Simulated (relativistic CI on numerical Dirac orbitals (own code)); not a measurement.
Inner-shell lines of W XLII

These numbers are calculated, not measured: Dirac-Coulomb-Breit CI, separate exchange-only KLI orbitals for each configuration, a model potential for QED, valence Slater integrals scaled by 0.9 (own radial code, finite nucleus).

Configuration list (outside the closed core [Ar]): 3d10 4s2 4p3, 3d9 4s2 4p4, 3d9 4s2 4p3 4f, 3d9 4s2 4p3 5p, 3d9 4s 4p5, 3d10 4s 4p4. Levels of other configurations are missing.

The table holds the strongest lines. The upper levels have an inner-shell vacancy. Auger decay, open to those above the ionisation limit, is not computed, and radiative decays to configurations outside the model are missing too. Absolute energies can be off by a few tenths of a per cent, and at this charge the scaling can make term splittings too narrow, so close lines can change order. LS names give the leading component, which can be well under half, for lower levels too. Brackets number the levels in order of energy.

```tsv
λ (Å)	Upper	Lower	A (s⁻¹)	gA (s⁻¹)
6.05634	3d9 4s2 4p3 4f 2F_5/2 [106]	3d10 4s2 4p3 2P°_3/2 [1]	1.25e+14	7.50e+14
6.05397	3d9 4s2 4p3 4f 2F_7/2 [259]	3d10 4s2 4p3 2D°_5/2 [3]	1.25e+14	1.00e+15
6.05325	3d9 4s2 4p3 4f 4D_5/2 [251]	3d10 4s2 4p3 4S°_3/2 [2]	1.15e+14	6.91e+14
6.05159	3d9 4s2 4p3 4f 2F_5/2 [394]	3d10 4s2 4p3 2P°_3/2 [6]	1.34e+14	8.07e+14
6.0512	3d9 4s2 4p3 4f 2D_5/2 [261]	3d10 4s2 4p3 2D°_5/2 [3]	1.25e+14	7.48e+14
5.87566	3d9 4s2 4p3 4f 2P_3/2 [139]	3d10 4s2 4p3 2P°_3/2 [1]	2.76e+14	1.11e+15
5.87054	3d9 4s2 4p3 4f 2D_5/2 [143]	3d10 4s2 4p3 2P°_3/2 [1]	3.11e+14	1.87e+15
5.87008	3d9 4s2 4p3 4f 4P_1/2 [338]	3d10 4s2 4p3 4S°_3/2 [2]	3.49e+14	6.98e+14
5.86888	3d9 4s2 4p3 4f 4P_1/2 [145]	3d10 4s2 4p3 2P°_3/2 [1]	3.42e+14	6.83e+14
5.86879	3d9 4s2 4p3 4f 2F_7/2 [349]	3d10 4s2 4p3 2D°_5/2 [3]	3.34e+14	2.67e+15
5.86756	3d9 4s2 4p3 4f 2D_3/2 [353]	3d10 4s2 4p3 2P°_1/2 [4]	3.14e+14	1.26e+15
5.86729	3d9 4s2 4p3 4f 4P_3/2 [341]	3d10 4s2 4p3 4S°_3/2 [2]	2.93e+14	1.17e+15
5.86726	3d9 4s2 4p3 4f 4P_5/2 [342]	3d10 4s2 4p3 4S°_3/2 [2]	8.99e+13	5.40e+14
5.86489	3d9 4s2 4p3 4f 2P_3/2 [350]	3d10 4s2 4p3 2D°_5/2 [3]	3.11e+14	1.24e+15
5.86486	3d9 4s2 4p3 4f 2P_1/2 [425]	3d10 4s2 4p3 2P°_3/2 [6]	3.53e+14	7.05e+14
5.86474	3d9 4s2 4p3 4f 4P_5/2 [345]	3d10 4s2 4p3 4S°_3/2 [2]	2.01e+14	1.21e+15
5.86405	3d9 4s2 4p3 4f 2D_5/2 [351]	3d10 4s2 4p3 2D°_5/2 [3]	3.22e+14	1.93e+15
5.86276	3d9 4s2 4p3 4f 2D_5/2 [426]	3d10 4s2 4p3 2P°_3/2 [6]	3.43e+14	2.06e+15
5.86131	3d9 4s2 4p3 4f 2P_1/2 [356]	3d10 4s2 4p3 2P°_1/2 [4]	3.23e+14	6.46e+14
5.85864	3d9 4s2 4p3 4f 2P_3/2 [427]	3d10 4s2 4p3 2P°_3/2 [6]	3.41e+14	1.36e+15
```

The run behind this needed 1.7 s on one thread (processor not recorded).
